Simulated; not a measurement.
Nudged elastic band run: FH5OSeSi2

Input file:

```yaml
crystal:
  periodic: [false, false, false]
  atoms:
    - { symbol: F, position_ang: [-1.883801, 0.618154, -0.915167] }
    - { symbol: Si, position_ang: [-1.203946, 0.51676, 0.557306] }
    - { symbol: Se, position_ang: [-0.654713, 2.577838, 1.320776] }
    - { symbol: O, position_ang: [0.107438, -0.448988, 0.402182] }
    - { symbol: Si, position_ang: [1.152511, -1.310269, -0.571103] }
    - { symbol: H, position_ang: [-2.189288, -0.062669, 1.495224] }
    - { symbol: H, position_ang: [0.359059, 2.752703, 0.269114] }
    - { symbol: H, position_ang: [1.298003, -0.628255, -1.893867] }
    - { symbol: H, position_ang: [0.622168, -2.692869, -0.774265] }
    - { symbol: H, position_ang: [2.475768, -1.373605, 0.1127] }
basis:
  gaussian: { orbitals: def2-SVP }
hamiltonian:
  xc: r2scan
  dispersion: d4
neb:
  order_check: false
  images: 5
  f_tol: 0.03
  max_iterations: 56
  initial_path: idpp
  final_atoms:
    - { symbol: F, position_ang: [-1.72903291, 0.97052794, -1.01284388] }
    - { symbol: Si, position_ang: [-0.87431919, 0.70176929, 0.3389962] }
    - { symbol: Se, position_ang: [-0.06183895, 2.64407935, 1.16381328] }
    - { symbol: O, position_ang: [0.43773153, -0.20427256, -0.01273852] }
    - { symbol: Si, position_ang: [1.20762737, -1.54386657, -0.63546226] }
    - { symbol: H, position_ang: [-1.79621959, 0.00067562, 1.26405347] }
    - { symbol: H, position_ang: [-1.41752192, 3.19138883, 1.3386668] }
    - { symbol: H, position_ang: [1.37417178, -1.3870074, -2.10807733] }
    - { symbol: H, position_ang: [0.40208701, -2.76834545, -0.35045029] }
    - { symbol: H, position_ang: [2.54051388, -1.65614904, 0.01694253] }
```

Command:

```bash
$ dft run input.yaml --threads 2 --pin off --max-ram 3072MiB --backend cpu --events-out ev --progress --plain --runs-dir out
```

Output, in part (warnings, iteration lines):

```
WARN: NEB end point (image 0): max|allowed force component| = 7.534e-2 eV/Å (the criterion of neb.relax_end_points is 1.000e-2). That is over neb.f_tol: it is no minimum, so the barrier can be far off. Relax it first
NEB end point (image 6): max|allowed force component| = 1.663e-2 eV/Å (the criterion of neb.relax_end_points is 1.000e-2)
NEB iter   1: max|band force component| = 5.570e-1 eV/Å  barrier→ = 0.1287 eV  barrier← = 0.1380 eV  Δτ_max = 0.1765 Å  (189 SCF iters)
NEB iter   2: max|band force component| = 5.312e-1 eV/Å  barrier→ = 0.0665 eV  barrier← = 0.0758 eV  Δτ_max = 0.1466 Å  (146 SCF iters)
NEB iter   3: max|band force component| = 2.508e-1 eV/Å  barrier→ = 0.0407 eV  barrier← = 0.0500 eV  CI = image 3  Δτ_max = 0.0460 Å  (146 SCF iters)
NEB iter   4: max|band force component| = 1.723e-1 eV/Å  barrier→ = 0.0332 eV  barrier← = 0.0425 eV  CI = image 3  Δτ_max = 0.0125 Å  (152 SCF iters)
NEB iter   5: max|band force component| = 9.303e-2 eV/Å  barrier→ = 0.0322 eV  barrier← = 0.0415 eV  CI = image 3  Δτ_max = 0.0176 Å  (155 SCF iters)
NEB iter   6: max|band force component| = 5.052e-2 eV/Å  barrier→ = 0.0318 eV  barrier← = 0.0411 eV  CI = image 3  Δτ_max = 0.0614 Å  (153 SCF iters)
NEB iter   7: max|band force component| = 8.819e-2 eV/Å  barrier→ = 0.0315 eV  barrier← = 0.0408 eV  CI = image 3  Δτ_max = 0.0307 Å  (136 SCF iters)
NEB iter   8: max|band force component| = 6.986e-2 eV/Å  barrier→ = 0.0310 eV  barrier← = 0.0403 eV  CI = image 3  Δτ_max = 0.0307 Å  (148 SCF iters)
NEB iter   9: max|band force component| = 3.350e-2 eV/Å  barrier→ = 0.0300 eV  barrier← = 0.0393 eV  CI = image 3  Δτ_max = 0.0614 Å  (148 SCF iters)
NEB iter  10: max|band force component| = 7.772e-2 eV/Å  barrier→ = 0.0290 eV  barrier← = 0.0383 eV  CI = image 3  Δτ_max = 0.0310 Å  (145 SCF iters)
NEB iter  11: max|band force component| = 2.200e-1 eV/Å  barrier→ = 0.0284 eV  barrier← = 0.0377 eV  CI = image 3  Δτ_max = 0.0154 Å  (148 SCF iters)
NEB iter  12: max|band force component| = 5.652e-2 eV/Å  barrier→ = 0.0279 eV  barrier← = 0.0372 eV  CI = image 3  Δτ_max = 0.0308 Å  (150 SCF iters)
NEB iter  13: max|band force component| = 6.866e-2 eV/Å  barrier→ = 0.0270 eV  barrier← = 0.0363 eV  CI = image 3  Δτ_max = 0.0154 Å  (147 SCF iters)
NEB iter  14: max|band force component| = 5.296e-2 eV/Å  barrier→ = 0.0266 eV  barrier← = 0.0359 eV  CI = image 3  Δτ_max = 0.0154 Å  (150 SCF iters)
NEB iter  15: max|band force component| = 3.637e-2 eV/Å  barrier→ = 0.0261 eV  barrier← = 0.0354 eV  CI = image 3  Δτ_max = 0.0307 Å  (150 SCF iters)
NEB iter  16: max|band force component| = 4.373e-2 eV/Å  barrier→ = 0.0253 eV  barrier← = 0.0346 eV  CI = image 3  Δτ_max = 0.0307 Å  (150 SCF iters)
NEB iter  17: max|band force component| = 4.389e-2 eV/Å  barrier→ = 0.0243 eV  barrier← = 0.0336 eV  CI = image 3  Δτ_max = 0.0307 Å  (151 SCF iters)
NEB iter  18: max|band force component| = 4.025e-2 eV/Å  barrier→ = 0.0234 eV  barrier← = 0.0327 eV  CI = image 3  Δτ_max = 0.0308 Å  (151 SCF iters)
NEB iter  19: max|band force component| = 7.398e-2 eV/Å  barrier→ = 0.0224 eV  barrier← = 0.0317 eV  CI = image 3  Δτ_max = 0.0154 Å  (150 SCF iters)
NEB iter  20: max|band force component| = 4.543e-2 eV/Å  barrier→ = 0.0219 eV  barrier← = 0.0312 eV  CI = image 3  Δτ_max = 0.0154 Å  (152 SCF iters)
NEB iter  21: max|band force component| = 4.450e-2 eV/Å  barrier→ = 0.0213 eV  barrier← = 0.0306 eV  CI = image 3  Δτ_max = 0.0154 Å  (151 SCF iters)
NEB iter  22: max|band force component| = 4.471e-2 eV/Å  barrier→ = 0.0207 eV  barrier← = 0.0300 eV  CI = image 3  Δτ_max = 0.0154 Å  (151 SCF iters)
NEB iter  23: max|band force component| = 4.260e-2 eV/Å  barrier→ = 0.0201 eV  barrier← = 0.0294 eV  CI = image 3  Δτ_max = 0.0154 Å  (151 SCF iters)
NEB iter  24: max|band force component| = 4.340e-2 eV/Å  barrier→ = 0.0194 eV  barrier← = 0.0287 eV  CI = image 3  Δτ_max = 0.0154 Å  (151 SCF iters)
NEB iter  25: max|band force component| = 4.398e-2 eV/Å  barrier→ = 0.0187 eV  barrier← = 0.0280 eV  CI = image 3  Δτ_max = 0.0154 Å  (151 SCF iters)
NEB iter  26: max|band force component| = 4.504e-2 eV/Å  barrier→ = 0.0179 eV  barrier← = 0.0272 eV  CI = image 3  Δτ_max = 0.0154 Å  (152 SCF iters)
NEB iter  27: max|band force component| = 4.574e-2 eV/Å  barrier→ = 0.0172 eV  barrier← = 0.0265 eV  CI = image 3  Δτ_max = 0.0154 Å  (151 SCF iters)
NEB iter  28: max|band force component| = 4.727e-2 eV/Å  barrier→ = 0.0164 eV  barrier← = 0.0257 eV  CI = image 3  Δτ_max = 0.0154 Å  (150 SCF iters)
NEB iter  29: max|band force component| = 5.327e-2 eV/Å  barrier→ = 0.0159 eV  barrier← = 0.0252 eV  CI = image 3  Δτ_max = 0.0077 Å  (150 SCF iters)
NEB iter  30: max|band force component| = 4.756e-2 eV/Å  barrier→ = 0.0155 eV  barrier← = 0.0248 eV  CI = image 3  Δτ_max = 0.0077 Å  (155 SCF iters)
NEB iter  31: max|band force component| = 4.740e-2 eV/Å  barrier→ = 0.0151 eV  barrier← = 0.0244 eV  CI = image 3  Δτ_max = 0.0154 Å  (139 SCF iters)
NEB iter  32: max|band force component| = 4.680e-2 eV/Å  barrier→ = 0.0145 eV  barrier← = 0.0238 eV  CI = image 3  Δτ_max = 0.0154 Å  (151 SCF iters)
NEB iter  33: max|band force component| = 4.626e-2 eV/Å  barrier→ = 0.0139 eV  barrier← = 0.0232 eV  CI = image 3  Δτ_max = 0.0154 Å  (150 SCF iters)
NEB iter  34: max|band force component| = 4.605e-2 eV/Å  barrier→ = 0.0133 eV  barrier← = 0.0226 eV  CI = image 3  Δτ_max = 0.0154 Å  (152 SCF iters)
NEB iter  35: max|band force component| = 4.628e-2 eV/Å  barrier→ = 0.0126 eV  barrier← = 0.0219 eV  CI = image 3  Δτ_max = 0.0154 Å  (152 SCF iters)
NEB iter  36: max|band force component| = 4.737e-2 eV/Å  barrier→ = 0.0119 eV  barrier← = 0.0212 eV  CI = image 3  Δτ_max = 0.0308 Å  (152 SCF iters)
NEB iter  37: max|band force component| = 1.136e-1 eV/Å  barrier→ = 0.0106 eV  barrier← = 0.0199 eV  CI = image 3  Δτ_max = 0.0154 Å  (150 SCF iters)
NEB iter  38: max|band force component| = 1.049e-1 eV/Å  barrier→ = 0.0100 eV  barrier← = 0.0193 eV  CI = image 3  Δτ_max = 0.0077 Å  (150 SCF iters)
NEB iter  39: max|band force component| = 4.771e-2 eV/Å  barrier→ = 0.0095 eV  barrier← = 0.0188 eV  CI = image 3  Δτ_max = 0.0154 Å  (153 SCF iters)
NEB iter  40: max|band force component| = 4.733e-2 eV/Å  barrier→ = 0.0087 eV  barrier← = 0.0180 eV  CI = image 3  Δτ_max = 0.0154 Å  (151 SCF iters)
NEB iter  41: max|band force component| = 4.677e-2 eV/Å  barrier→ = 0.0081 eV  barrier← = 0.0174 eV  CI = image 3  Δτ_max = 0.0154 Å  (153 SCF iters)
NEB iter  42: max|band force component| = 4.638e-2 eV/Å  barrier→ = 0.0075 eV  barrier← = 0.0168 eV  CI = image 3  Δτ_max = 0.0154 Å  (145 SCF iters)
NEB iter  43: max|band force component| = 4.615e-2 eV/Å  barrier→ = 0.0068 eV  barrier← = 0.0161 eV  CI = image 3  Δτ_max = 0.0307 Å  (152 SCF iters)
NEB iter  44: max|band force component| = 4.661e-2 eV/Å  barrier→ = 0.0054 eV  barrier← = 0.0147 eV  CI = image 3  Δτ_max = 0.0614 Å  (150 SCF iters)
NEB iter  45: max|band force component| = 4.865e-2 eV/Å  barrier→ = 0.0024 eV  barrier← = 0.0117 eV  CI = image 3  Δτ_max = 0.1034 Å  (147 SCF iters)
NEB iter  46: max|band force component| = 1.079e-1 eV/Å  barrier→ = -0.0021 eV  barrier← = 0.0072 eV  CI = image 3  Δτ_max = 0.0518 Å  (148 SCF iters)
NEB iter  47: max|band force component| = 2.187e0 eV/Å  barrier→ = -0.0037 eV  barrier← = 0.0056 eV  CI = image 1  Δτ_max = 0.0260 Å  (147 SCF iters)
NEB iter  48: max|band force component| = 1.974e0 eV/Å  barrier→ = -0.0034 eV  barrier← = 0.0059 eV  CI = image 1  Δτ_max = 0.0433 Å  (151 SCF iters)
NEB iter  49: max|band force component| = 3.537e-1 eV/Å  barrier→ = 0.0103 eV  barrier← = 0.0196 eV  CI = image 3  Δτ_max = 0.1038 Å  (149 SCF iters)
NEB iter  50: max|band force component| = 1.906e0 eV/Å  barrier→ = -0.0039 eV  barrier← = 0.0054 eV  CI = image 1  Δτ_max = 0.2000 Å  (148 SCF iters)
NEB iter  51: max|band force component| = 4.816e-1 eV/Å  barrier→ = 0.0485 eV  barrier← = 0.0578 eV  CI = image 3  Δτ_max = 0.1873 Å  (152 SCF iters)
NEB iter  52: max|band force component| = 1.337e0 eV/Å  barrier→ = -0.0045 eV  barrier← = 0.0048 eV  CI = image 1  Δτ_max = 0.2000 Å  (145 SCF iters)
NEB iter  53: max|band force component| = 6.116e-1 eV/Å  barrier→ = 0.0059 eV  barrier← = 0.0152 eV  CI = image 3  Δτ_max = 0.1979 Å  (147 SCF iters)
NEB iter  54: max|band force component| = 4.307e-1 eV/Å  barrier→ = 0.0113 eV  barrier← = 0.0206 eV  CI = image 3  Δτ_max = 0.1965 Å  (144 SCF iters)
NEB iter  55: max|band force component| = 3.148e-1 eV/Å  barrier→ = 0.0064 eV  barrier← = 0.0157 eV  CI = image 1  Δτ_max = 0.0813 Å  (145 SCF iters)
NEB iter  56: max|band force component| = 1.045e-1 eV/Å  barrier→ = -0.0041 eV  barrier← = 0.0052 eV  CI = image 1  Δτ_max = 0.0805 Å  (146 SCF iters)
Error: NEB band did not converge after 56 iterations: max|band force component| = 1.05e-1 eV/Å (threshold 3.0e-2); raise `neb.max_iterations` in a new run, which can start from the last band evaluated (`neb.initial_path`, with `crystal.atoms` and `neb.final_atoms` set to its first and last images), …
```

The run ended unconverged. The band didn't meet its force threshold, so its energies are provisional: the largest band force was still 0.10 eV/Å, and over the last iterations the top moved between 0.00 and 0.01 eV. The end points aren't both relaxed to the band's threshold either. Inner images lie below an end point, which means an intermediate or an end that isn't the lowest structure nearby.

Final band (atoms are numbered from 1 in the order of the input):

| image | path coordinate (Å) | energy (eV) | dihedral F1–Si2–Se3–H7 (°) |
| --- | --- | --- | --- |
| 0 | 0.00 | 0.000 | -66 |
| 1 | 0.80 | -0.004 | -69 |
| 2 | 1.83 | -0.017 | -44 |
| 3 | 2.86 | -0.020 | 0 |
| 4 | 3.89 | -0.029 | 44 |
| 5 | 4.92 | -0.019 | 61 |
| 6 | 5.95 | -0.009 | 61 |

Run time: 19 min on 2 threads of Arm Neoverse V2 (shared host), peak memory 0.2 GiB.
